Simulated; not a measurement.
Cost and result up the ladder for Mn(S2CMe)3 (C₆H₉MnS₆) (22 atoms). Total charge 0; quintet. Geometry: PBE-D4/def2-SVP.

```xyz
22

Mn    0.075   -0.005   -0.064
S    -0.752    1.880   -1.654
C    -0.321    2.809   -0.310
C    -0.550    4.296   -0.285
S     0.341    2.056    1.086
H     0.185    4.809    0.365
H    -0.515    4.716   -1.308
H    -1.561    4.499    0.129
S     0.067   -1.872   -1.554
C     1.702   -1.452   -1.795
C     2.569   -2.213   -2.749
S     2.298   -0.106   -0.934
H     3.619   -2.237   -2.394
H     2.192   -3.243   -2.895
H     2.563   -1.702   -3.736
S    -2.072   -0.450    0.851
C    -1.263   -1.364    2.062
C    -2.090   -2.082    3.093
S     0.421   -1.483    2.055
H    -1.511   -2.233    4.024
H    -3.030   -1.537    3.310
H    -2.368   -3.085    2.702
```

The program on 8 threads of Arm Neoverse V2 on a shared host. Times are rough, and most runs start from the orbitals of an earlier one. No level here is sound enough to serve as a yardstick. Binding counts from free atoms at the same level (Mn sextet, S triplet, C triplet, H doublet; other spins of the atoms weren't run), without zero-point energy or a counterpoise term.

LC-ωPBE has ω = 0.4 bohr⁻¹.

Run but left out: MP2/def2-SVP (⟨S²⟩ 6.55, where a pure state has 6.00).

```tsv
level	functions	wall time
HF/STO-3G	111	3.3 s
PBE-D4/def2-SVP	268	7 s
PBE0-D4/def2-SVP	268	12 s
r2SCAN-D4/def2-TZVP	507	35 s
LC-ωPBE/def2-TZVP	507	44 s
PBE0-D4/def2-TZVP (with forces)	507	74 s
```

**Question.** Estimate what each level gives for the binding energy per atom (eV).

**Answer.** 
```tsv
level	binding energy per atom (eV)	remarks
HF/STO-3G	3.46	–
PBE-D4/def2-SVP	4.23	–
PBE0-D4/def2-SVP	4.08	spin-contaminated (⟨S²⟩ 6.19)
r2SCAN-D4/def2-TZVP	4.07	spin-contaminated (⟨S²⟩ 6.13)
LC-ωPBE/def2-TZVP	3.93	spin-contaminated (⟨S²⟩ 6.14)
PBE0-D4/def2-TZVP (with forces)	4.05	spin-contaminated (⟨S²⟩ 6.18)
```
